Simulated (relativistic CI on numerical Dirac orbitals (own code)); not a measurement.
Electric-dipole lines of Mc¹⁰⁺

Method of calculation: Dirac-Coulomb-Breit CI, KLI orbitals optimised for each configuration, QED by a radiative potential, unscaled Slater integrals (own radial code, finite nucleus).

Configurations in the expansion (outside the closed core [Xe] 4f14 5d10 6s2): 5f14 6p6 6d5, 5f14 6p6 6d4 7s, 5f14 6p6 6d4 6f, 5f14 6p6 6d4 7p, 5f14 6p6 6d3 7s 7p, 5f14 6p5 6d6, 5f14 6p6 6d3 6f 7s, 5f14 6p6 6d4 6g, 5f14 6p6 6d4 7d, 5f14 6p6 6d4 8s, 5f14 6p6 6d4 5g, 5f14 6p6 6d4 8p, 5f14 6p6 6d3 5g 7p, 5f14 6p6 6d4 7f, 5f14 6p5 6d5 7s, 5f13 6p6 6d6, 5f14 6p6 6d4 9p, 5f14 6p6 6d3 7s2, 5f14 6p6 6d2 6f 7s2, 5f14 6p6 6d2 7s2 7p, 5f14 6p6 6d2 6g 7s2, 5f14 6p6 6d2 7s2 7d, 5f14 6p6 6d3 7p2, 5f14 6p6 6d2 7s 7p2, 5f14 6p6 6d2 6f 7p2, 5f14 6p6 6d2 7p3, 5f14 6p6 6d2 6g 7p2, 5f14 6p6 6d2 7p2 7d. Double excitations out of closed p, d and f shells are left out; levels of such configurations are missing from the list, as are those of other unlisted configurations, and high levels can miss mixing partners.

| λ vac (nm) | Lower | Upper | A (s⁻¹) | log gf | S velocity/length |
| --- | --- | --- | --- | --- | --- |
| 21.030 | 5f14 6p6 6d5 6S_5/2 [2] | 5f14 6p5 6d6 4D°_7/2 [293] | 1.53e+10 | -0.09 | 0.63 |
| 21.299 | 5f14 6p6 6d5 4G_9/2 [6] | 5f14 6p6 6d4 6f 4K°_11/2 [323] | 1.39e+10 | 0.05 | 0.59 |
| 21.673 | 5f14 6p6 6d5 2H_11/2 [5] | 5f14 6p6 6d4 6f 4L°_13/2 [298] | 2.28e+10 | 0.35 | 0.60 |
| 22.091 | 5f14 6p6 6d5 4P_5/2 [1] | 5f14 6p6 6d4 6f 4G°_7/2 [192] | 1.44e+10 | -0.08 | 0.59 |
| 25.160 | 5f14 6p6 6d5 2I_13/2 [18] | 5f14 6p6 6d4 7p 2H°_11/2 [266] | 3.34e+10 | 0.58 | 0.81 |
| 25.340 | 5f14 6p6 6d5 6S_5/2 [2] | 5f14 6p6 6d4 7p 6P°_3/2 [168] | 2.99e+10 | 0.06 | 0.83 |
| 25.452 | 5f14 6p6 6d5 2H_11/2 [5] | 5f14 6p6 6d4 7p 2G°_9/2 [188] | 4.22e+10 | 0.61 | 0.80 |
| 25.563 | 5f14 6p6 6d5 2I_13/2 [18] | 5f14 6p6 6d4 7p 2I°_13/2 [248] | 2.01e+10 | 0.44 | 0.85 |
| 25.674 | 5f14 6p6 6d5 4P_5/2 [1] | 5f14 6p6 6d4 7p 2D°_3/2 [139] | 2.40e+10 | -0.02 | 0.83 |
| 25.677 | 5f14 6p6 6d5 2H_11/2 [5] | 5f14 6p6 6d4 7p 4G°_11/2 [182] | 9.32e+09 | 0.04 | 0.83 |
| 25.681 | 5f14 6p6 6d5 4G_9/2 [6] | 5f14 6p6 6d4 7p 2F°_7/2 [189] | 2.81e+10 | 0.35 | 0.81 |
| 31.889 | 5f14 6p6 6d5 6S_5/2 [2] | 5f14 6p6 6d4 7p 4G°_5/2 [116] | 1.05e+10 | -0.02 | 0.60 |
| 32.067 | 5f14 6p6 6d5 6S_5/2 [2] | 5f14 6p6 6d4 7p 4H°_7/2 [114] | 6.24e+09 | -0.11 | 0.62 |
| 32.150 | 5f14 6p6 6d5 4P_5/2 [1] | 5f14 6p6 6d4 7p 2D°_5/2 [98] | 1.48e+10 | 0.14 | 0.60 |
| 32.380 | 5f14 6p6 6d5 2I_13/2 [18] | 5f14 6p6 6d4 7p 2H°_11/2 [154] | 1.35e+10 | 0.41 | 0.55 |
| 32.451 | 5f14 6p6 6d5 4P_5/2 [1] | 5f14 6p6 6d4 7p 2F°_7/2 [96] | 1.10e+10 | 0.14 | 0.62 |
| 32.591 | 5f14 6p6 6d5 2H_11/2 [5] | 5f14 6p6 6d4 7p 2H°_11/2 [125] | 1.43e+10 | 0.44 | 0.61 |
| 37.785 | 5f14 6p6 6d4 7s 4H_11/2 [51] | 5f14 6p6 6d4 7p 4I°_13/2 [238] | 1.65e+10 | 0.69 | 0.76 |
| 37.966 | 5f14 6p6 6d4 7s 4H_13/2 [54] | 5f14 6p6 6d4 7p 4I°_15/2 [250] | 2.02e+10 | 0.84 | 0.78 |
| 38.109 | 5f14 6p6 6d4 7s 4F_9/2 [41] | 5f14 6p6 6d4 7p 4G°_11/2 [182] | 1.82e+10 | 0.68 | 0.75 |

Terms are leading LS components. Brackets give the number of a level in order of energy, since labels repeat. The list gives strong lines, with weight on those to low levels, among the lowest 400 of 9576 levels, so that lines to higher ones, which can be the strongest, are missing. Levels whose partners in the same complex of configurations lie outside the list can be far off, and so can their lines. Rates are taken at the computed energies, electric ones in the length gauge. A velocity-to-length ratio far from 1 marks an uncertain rate.

At this charge energies of transitions that change n are usually good to better than 1 %, and those within a shell (Δn = 0) to a few per cent. Terms inside the open d or f shell come out 10 to 20 % too wide with unscaled integrals. Levels and lines within the n = 5 or 6 shells can be off by up to 10 % or somewhat more, and those that change n by about 2 %, since core polarisation is missing.

LS names give the leading component of a level, which can be under half, so a name can repeat, a term be missing and a line seem to break the LS rules.

Time and hardware: the calculation behind this needed 8.8 s on one thread of Intel Xeon 6975P-C (Granite Rapids). The host was shared with other jobs, which can slow a run.
